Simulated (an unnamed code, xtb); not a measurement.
One start relaxed at several levels (xtb for GFN2-xTB, else the unnamed code in def2-TZVPD; the unnamed code runs restricted): [C2H7OSi]− (intended: bonds 6 C–H, 2 C–Si, 1 H–Si, 1 O–Si), every atom displaced at random, sigma 0.20 A.

```xyz
11

C      0.6150    -1.4727     0.8833
Si    -0.6561     0.1651     0.4112
C     -0.0662     0.9489    -0.8624
O     -1.5325     0.8960     1.2527
H      1.2890    -1.3551     0.1261
H      0.8633    -0.9860     2.0318
H      0.4200    -2.1768     1.1132
H     -1.7258    -0.5009    -0.5891
H      0.6453     1.7197    -0.7340
H     -0.3752     2.1862    -1.3207
H      0.5232     0.5755    -2.3121
```
Charge -1, spin multiplicity 1.

Bonds are judged by distance (1.2 times the sum of covalent radii, 1.32 for bridging hydrogen, 1.5 where pieces are held stiffly; atoms across a flat four-ring of two O, N, S or halogen bridges, and doubly bridged s-block atoms, are not joined).

```json
[
 {"level": "GFN2-xTB", "first stationary point": "minimum", "lowering from it (kcal/mol)": "0.0", "final structure": "same bonds", "point group": "Cs", "C–Si bonds (Å)": "1.925", "O–Si bonds (Å)": "1.537", "C–H bonds (Å)": "1.089", "lowest mode (cm⁻¹)": "98", "rough cost (core-s, shared machine)": "-"},
 {"level": "PBE", "first stationary point": "minimum", "lowering from it (kcal/mol)": "0.0", "final structure": "same bonds", "point group": "Cs", "C–Si bonds (Å)": "1.928", "O–Si bonds (Å)": "1.583", "C–H bonds (Å)": "1.102 to 1.105", "lowest mode (cm⁻¹)": "140", "rough cost (core-s, shared machine)": "400"},
 {"level": "PBE0", "first stationary point": "minimum", "lowering from it (kcal/mol)": "0.0", "final structure": "same bonds", "point group": "Cs", "C–Si bonds (Å)": "___", "O–Si bonds (Å)": "___", "C–H bonds (Å)": "___", "lowest mode (cm⁻¹)": "___", "rough cost (core-s, shared machine)": "700"}
]
```

Estimate the withheld PBE0 entries.


- PBE0, C–Si bonds (Å): 1.914
- PBE0, O–Si bonds (Å): 1.564
- PBE0, C–H bonds (Å): 1.095 to 1.097
- PBE0, lowest mode (cm⁻¹): 148
